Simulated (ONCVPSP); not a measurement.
**What one change does to a pseudopotential (U, ONCV)**

* Element: uranium (U)
* Generator: ONCVPSP 4.0.1
* Type: optimised norm-conserving Vanderbilt (ONCV)
* Functional: PBE
* Relativity: scalar-relativistic
* Frozen core: [Xe] 4f14 5d10
* Valence charge: 14
* Reference configuration: 5f3 6s2 6p6 (charge +3)
* Partial waves: 6s: rc 2.30 bohr, ncon 4, nbas 8, qcut 5.3 1/bohr, 2 projectors, debl 2.1 Ha; 6p: rc 2.00 bohr, ncon 4, nbas 7, qcut 3.9 1/bohr, 2 projectors, debl 0.6 Ha; d scattering state at 0.07 Ha: rc 1.80 bohr, ncon 3, nbas 8, qcut 6 1/bohr, 2 projectors, debl 3 Ha; 5f: rc 2.00 bohr, ncon 3, nbas 7, qcut 7 1/bohr, 2 projectors, debl 3.3 Ha
* Local potential: polynomial inside 1.70 bohr (lpopt 3, dvloc0 -1 Ha)
* Core correction: none

In the s channel the program set the typed energies aside and used -2.590, 0.050 Ha. In the p channel the program set the typed energies aside and used -1.672, 0.250 Ha. In the d channel the program set the typed energies aside and used 0.050, 3.050 Ha.

All-electron outer shells of the reference configuration (PBE, scalar-relativistic, ld1.x):

```json
{"shell": "6p", "level (eV)": "-45.51", "outermost node (bohr)": "0.89", "outermost maximum (bohr)": "1.61"}
{"shell": "5f", "level (eV)": "-25.72", "outermost node (bohr)": "0.44", "outermost maximum (bohr)": "1.05"}
```

Change: f: rc 1.8, qcut 7.8, nproj 0; local potential the f channel.

Cutoffs: the cutoffs (Ha) at which the residual kinetic energy of the hardest occupied pseudo-wave falls to 1 and 0.1 mHa per electron; they do not see the model core or the augmentation charge, which bear on the density cutoff. Errors are all-electron minus pseudo energies relative to the spin-unpolarised reference configuration.

Q: Predict the effect on cutoff, ghosts and configuration errors.

A: The potential gets neither clearly harder nor softer (30 Ha and 44 Ha → 30 Ha and 39 Ha); a bound ghost appears in p, which as a rule spoils a file; the errors of the 3 common tests hardly move. In the separable form a ghost depends on how the local part lies against the semilocal potential of the channel, so the choice of the local part can create or remove one.

| quantity | base | changed |
| --- | --- | --- |
| cutoff, loose | 30 Ha | 30 Ha |
| cutoff, tight | 44 Ha | 39 Ha |
| loose cutoff by channel | s 10 Ha, p 30 Ha, f 23 Ha | s 10 Ha, p 30 Ha, f 28 Ha |
| bound ghosts | none | p |
| GHOST(+) flags under 300 eV | s at 58.8 eV | s at 62.6 eV, d at 149.0 eV, p at 233.6 eV |
| tests with a reliable result | 3 of 4 | 3 of 4 |
| error for 5f3 6s2 6p6 6d1 7s1, meV [ΔE -30.19 eV] | +70 | +67 |
| error for 5f3 6s2 6p6 6d1, meV [ΔE -18.15 eV] | +59 | +60 |
| error for 5f3 6s2 6p6 6d1 7p1, meV [ΔE -26.19 eV] | +63 | +62 |
| s: phases at 2.33 bohr within 0.05 rad from the reference energy up to (Ha; the scan ends near 5) | 2.1 | 2.1 |
| p: phases at 2.03 bohr within 0.05 rad from the reference energy up to (Ha; the scan ends near 5) | 2.3 | 2.4 |
| d: phases at 1.82 bohr within 0.05 rad from the reference energy up to (Ha; the scan ends near 5) | to the end of the scan | 4.7 |

 A true bound ghost makes a file unfit for plane-wave use even where its test errors are small: the radial tests pick states by their node count and pass the ghost by.

The phases are scanned on a grid, which can step over a narrow ghost, so a range of agreement may be shorter than given.

Run times: of two timed runs behind this, the shorter took 5.7 s of wall time and the longer 6.5 s, on one thread (processor not recorded).
